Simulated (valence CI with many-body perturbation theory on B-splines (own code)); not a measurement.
**Forbidden lines of Ts XIV**

Method: configuration interaction combined with many-body perturbation theory (CI+MBPT): four valence electrons over a frozen Dirac-Fock core [Rn] 5f14, radial functions for each j: 7 s, 7 p, 8 d, 6 f, 4 g, 1 h, with the one-electron correlation potential Σ1 (screened to all orders), the two-electron term Σ2, the three-electron term Σ3, Breit, model QED; selected single and double excitations, second order for the rest, scaled by the run's own slope (own B-spline code, finite nucleus).

No measured levels were compared; by estimate terms of the open shell hold to 2 to 4 % of their energy, and close levels can change places. Excitations out of the core, of the other parity, are not computed and may begin above about 48.7 eV (a cautious bound); beyond it only levels of the ground parity were kept, without lifetimes. The start configuration was taken from a lighter ion of the sequence.

Lines 1 to 50 of 120 in falling wavelength, among levels below 393190 cm⁻¹, chosen from the decays that carry over 1 % of a level's rate. Wavelengths and rates use the calculated energies, so an error of 3000 cm⁻¹ moves a line at 2240 nm by 67 % and its rate by three times that or more. Electric multipoles are in the length gauge, E1 and E2 with the static RPA response of the core. Weak lines are less certain than strong ones. Lines between different terms over intervals too small for the method are left out, as are lines whose strength nearly cancels.

Levels are named by their leading jj configuration (3d3/2^4 stands for four electrons in 3d with j = 3/2), which in mixed levels can hold well under half, so a name can repeat and another be missing. Letters in brackets count levels of one name in rising energy.

```
λ vac (nm)                      Upper                      Lower  Type   A (s⁻¹)  Branch %
      2240        (6d3/2^3 6d5/2) J=3        (6d3/2^3 6d5/2) J=2    M1  1.16e+00      49.1
      2138      (6d3/2^2 6d5/2^2) J=6      (6d3/2^2 6d5/2^2) J=5    M1  7.45e-01      14.7
      1948        (6d3/2^3 6d5/2) J=3        (6d3/2^3 6d5/2) J=4    M1  1.19e+00      50.2
     628.0  (6d3/2^2 6d5/2^2) J=4 [b]  (6d3/2^2 6d5/2^2) J=3 [a]    M1  2.58e+01       2.4
     606.6        (6d3/2^3 6d5/2) J=2        (6d3/2^3 6d5/2) J=1    M1  7.55e+01      74.7
     551.7  (6d3/2^2 6d5/2^2) J=2 [d]  (6d3/2^2 6d5/2^2) J=2 [c]    M1  4.86e+01       6.3
     493.5  (6d3/2^2 6d5/2^2) J=2 [b]  (6d3/2^2 6d5/2^2) J=2 [a]    M1  4.35e+01       2.9
     463.5  (6d3/2^2 6d5/2^2) J=4 [c]  (6d3/2^2 6d5/2^2) J=3 [b]    M1  2.37e+01       1.2
     426.9        (6d3/2 6d5/2^3) J=0    (6d3/2 6d5/2^3) J=1 [a]    M1  9.80e+01       1.8
     303.5  (6d3/2^2 6d5/2^2) J=2 [d]  (6d3/2^2 6d5/2^2) J=2 [b]    M1  4.34e+01       5.6
     291.8  (6d3/2^2 6d5/2^2) J=2 [d]  (6d3/2^2 6d5/2^2) J=3 [b]    M1  1.80e+01       2.3
     280.3    (6d3/2 6d5/2^3) J=1 [b]  (6d3/2^2 6d5/2^2) J=0 [b]    M1  3.64e+02       4.0
     271.4  (6d3/2^2 6d5/2^2) J=4 [c]  (6d3/2^2 6d5/2^2) J=4 [a]    M1  1.35e+02       6.8
     270.7    (6d3/2 6d5/2^3) J=3 [b]  (6d3/2^2 6d5/2^2) J=2 [d]    M1  1.19e+02       1.7
     255.7    (6d3/2 6d5/2^3) J=2 [b]    (6d3/2 6d5/2^3) J=3 [a]    M1  1.13e+02       1.6
     252.4  (6d3/2^2 6d5/2^2) J=2 [d]      (6d3/2^2 6d5/2^2) J=1    M1  1.16e+01       1.5
     215.7  (6d3/2^2 6d5/2^2) J=2 [a]        (6d3/2^3 6d5/2) J=3    M1  9.32e+01       1.2
     206.3  (6d3/2^2 6d5/2^2) J=2 [d]  (6d3/2^2 6d5/2^2) J=3 [a]    M1  3.84e+01       5.0
     199.9  (6d3/2^2 6d5/2^2) J=4 [a]        (6d3/2^3 6d5/2) J=3    M1  4.91e+02      10.9
     196.8  (6d3/2^2 6d5/2^2) J=2 [a]        (6d3/2^3 6d5/2) J=2    M1  1.32e+03      16.3
     195.7  (6d3/2^2 6d5/2^2) J=3 [a]        (6d3/2^3 6d5/2) J=3    M1  2.57e+03      56.6
     195.7    (6d3/2 6d5/2^3) J=3 [a]  (6d3/2^2 6d5/2^2) J=4 [b]    M1  3.86e+02       3.2
     194.3    (6d3/2 6d5/2^3) J=1 [b]  (6d3/2^2 6d5/2^2) J=2 [d]    M1  1.36e+03      15.0
     194.1    (6d3/2 6d5/2^3) J=3 [a]  (6d3/2^2 6d5/2^2) J=2 [b]    M1  1.20e+02       1.0
     193.5    (6d3/2 6d5/2^3) J=2 [a]  (6d3/2^2 6d5/2^2) J=2 [c]    M1  3.39e+02       3.5
     190.4    (6d3/2 6d5/2^3) J=3 [c]  (6d3/2^2 6d5/2^2) J=2 [d]    M1  4.41e+02       7.1
     181.6    (6d3/2 6d5/2^3) J=3 [b]  (6d3/2^2 6d5/2^2) J=2 [c]    M1  1.00e+02       1.4
     181.3  (6d3/2^2 6d5/2^2) J=4 [a]        (6d3/2^3 6d5/2) J=4    M1  3.99e+03      88.9
     180.4  (6d3/2^2 6d5/2^2) J=0 [b]      (6d3/2^2 6d5/2^2) J=1    M1  1.26e+03      33.1
     180.4        (6d3/2^3 6d5/2) J=1              (6d3/2^4) J=0    M1  4.37e+03     100.0
     180.0  (6d3/2^2 6d5/2^2) J=3 [a]        (6d3/2^3 6d5/2) J=2    M1  1.94e+03      42.9
     175.6    (6d3/2 6d5/2^3) J=1 [a]  (6d3/2^2 6d5/2^2) J=2 [b]    M1  5.33e+02       3.6
     173.4    (6d3/2 6d5/2^3) J=2 [b]  (6d3/2^2 6d5/2^2) J=2 [d]    M1  2.66e+02       3.9
     169.2        (6d3/2 6d5/2^3) J=5  (6d3/2^2 6d5/2^2) J=4 [b]    M1  2.11e+03      36.1
     165.7    (6d3/2 6d5/2^3) J=4 [a]      (6d3/2^2 6d5/2^2) J=5    M1  4.59e+02       4.3
     160.2      (6d3/2^2 6d5/2^2) J=5        (6d3/2^3 6d5/2) J=4    M1  2.38e+03      99.7
     157.2    (6d3/2 6d5/2^3) J=1 [a]      (6d3/2^2 6d5/2^2) J=1    M1  2.89e+03      19.4
     155.8        (6d3/2 6d5/2^3) J=5      (6d3/2^2 6d5/2^2) J=6    M1  1.09e+03      18.7
     155.3      (6d3/2^2 6d5/2^2) J=1        (6d3/2^3 6d5/2) J=2    M1  4.62e+03      98.0
     153.3    (6d3/2 6d5/2^3) J=3 [c]  (6d3/2^2 6d5/2^2) J=4 [c]    M1  2.66e+03      42.5
     153.2  (6d3/2^2 6d5/2^2) J=3 [b]        (6d3/2^3 6d5/2) J=3    M1  6.31e+02      19.5
     151.3        (6d3/2 6d5/2^3) J=6      (6d3/2^2 6d5/2^2) J=6    M1  2.26e+03      44.6
     150.4    (6d3/2 6d5/2^3) J=2 [a]  (6d3/2^2 6d5/2^2) J=2 [b]    M1  2.39e+03      24.7
     150.3    (6d3/2 6d5/2^3) J=4 [a]  (6d3/2^2 6d5/2^2) J=3 [a]    M1  2.56e+03      24.2
     150.1  (6d3/2^2 6d5/2^2) J=2 [b]        (6d3/2^3 6d5/2) J=3    M1  2.94e+01       2.0
     150.1  (6d3/2^2 6d5/2^2) J=2 [b]        (6d3/2^3 6d5/2) J=3    E2  2.07e+01       1.4
     149.5  (6d3/2^2 6d5/2^2) J=0 [a]        (6d3/2^3 6d5/2) J=1    M1  1.20e+04     100.0
     149.2  (6d3/2^2 6d5/2^2) J=4 [b]        (6d3/2^3 6d5/2) J=3    M1  9.65e+02      91.7
     149.2    (6d3/2 6d5/2^3) J=3 [a]  (6d3/2^2 6d5/2^2) J=3 [a]    M1  4.25e+03      35.5
     149.0      (6d3/2^2 6d5/2^2) J=6        (6d3/2^3 6d5/2) J=4    E2  4.34e+00      85.3
```

The run behind this took 6.6 min of wall time on one thread of Intel Xeon at 2.3 GHz. The host was shared with other jobs, which can slow a run.
